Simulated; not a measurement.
Q: Isoelectronic series with 2 electrons, each ion in its NIST ground configuration. Method: Dirac Kohn-Sham, PBE, spin-unpolarised, spherical densities, finite nucleus; Fermi nuclear charge, rms radius of each element as measured or else 0.836 A^(1/3) + 0.57 fm; computed with a radial shooting solver on a logarithmic mesh with Libxc functionals. Total energies (hartree) and mean radii <r> (bohr):

| ion | configuration | E (hartree) | 1s1/2 |
|---|---|---|---|
| He | [He] | -2.89307 | 0.9458 |
| Ar16+ | [He] | -314.03075 | 0.08477 |
| Fe24+ | [He] | -665.57267 | 0.05791 |
| Se32+ | [He] | -1152.36232 | 0.04373 |
| Mo40+ | [He] | -1779.93100 | 0.03492 |
| Sn48+ | [He] | -2555.84837 | 0.02887 |
| Ce56+ | [He] | -3490.2170 | 0.02443 |
| Dy64+ | [He] | -4596.3638 | 0.02100 |
| W72+ | [He] | -5892.0887 | 0.01825 |
| Pb80+ | [He] | -7401.1477 | 0.01598 |
| Th88+ | [He] | -9155.5252 | 0.01404 |
| Cf96+ | [He] | -11201.3538 | 0.01234 |
| Sg104+ | [He] | -13602.7597 | 0.01082 |

Estimate the row of Ne8+ ([He]).

A: E (hartree) -93.91468; 1s1/2 0.1561.

Run times: 14 timed runs behind this took 0.01 to 0.02 s of wall time each (median 0.02 s), on one thread (processor not recorded).
